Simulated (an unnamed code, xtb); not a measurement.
One start, two levels: [C4H11Ge]+ (intended: bonds 3 C–C, 1 C–Ge, 8 C–H, 3 Ge–H), positions of C4 and Ge5 exchanged.

```xyz
16

C     -1.2570    -0.4839     1.1236
C      0.0077    -0.5032     0.3816
C      1.2650    -0.4091     1.1362
C     -0.0310     1.4347    -1.5953
Ge     0.0178    -0.6052    -1.0129
H     -1.4063    -1.4686     1.5745
H     -2.1151    -0.2930     0.4808
H     -1.2373     0.2260     1.9500
H      2.0851    -0.0293     0.5278
H      1.5515    -1.4188     1.4460
H      1.1606     0.1797     2.0459
H      0.9433    -0.9536    -1.4681
H     -0.8797    -1.0102    -1.4761
H      1.2914     1.9834    -1.1637
H     -0.2059     1.2983    -3.0737
H     -1.1898     2.0526    -0.8767
```
Charge +1, spin multiplicity 1.

With GFN2-xTB as run in xtb the first stationary point (minimum) lies 2118.4 kJ/mol below the start; C4 and Ge5 stay exchanged, giving an isomer of the intended structure (relative to the intended bonds: lost C2–C4, C4–H12, C4–H13, Ge5–H14 …; formed C2–Ge5, C4–H14, C4–H15, C4–H16 …), SMILES [CH3][GeH2][C+](C)C; point group C1.

Problem. What does PBE0/def2-TZVP, restricted (unnamed code) give from the same start?

Solution. The same connectivity: the first stationary point (not proven a minimum (small imaginary modes left: 13i cm⁻¹)) lies 1761.3 kJ/mol below the start; C4 and Ge5 stay exchanged (relative to the intended bonds: lost C2–C4, C4–H12, C4–H13, Ge5–H14 …; formed C2–Ge5, C4–H14, C4–H15, C4–H16 …), SMILES [CH3][GeH2][C+](C)C; point group C1.
Distances (Å): C1–C2 1.445, C1–H6 1.113, C1–H7 1.093, C1–H8 1.091, C2–C3 1.446, C2–Ge5 2.010, C3–H9 1.095, C3–H10 1.111, C3–H11 1.090, C4–Ge5 1.949, C4–H14 1.089, C4–H15 1.091, C4–H16 1.089, Ge5–H12 1.530 (the first ones only); angles (°): C2–C1–H6 101.8, C2–C1–H7 114.2, C2–C1–H8 115.4, H6–C1–H7 103.6, H6–C1–H8 106.9, H7–C1–H8 113.2, C1–C2–C3 120.2, C1–C2–Ge5 119.8, C3–C2–Ge5 119.9, C2–C3–H9 112.9, C2–C3–H10 103.3, C2–C3–H11 115.7, H9–C3–H10 102.5, H9–C3–H11 112.7 (the first ones only). PBE0: Another start of this set ends 74.5 kJ/mol lower at this level (the intended structure, bonds 3 C–C, 1 C–Ge, 8 C–H, 3 Ge–H; Cs). Bonds are judged by distance (1.2 times the sum of covalent radii, 1.32 for bridging hydrogen, 1.5 where pieces are held stiffly; atoms across a flat four-ring of two O, N, S or halogen bridges, and doubly bridged s-block atoms, are not joined).
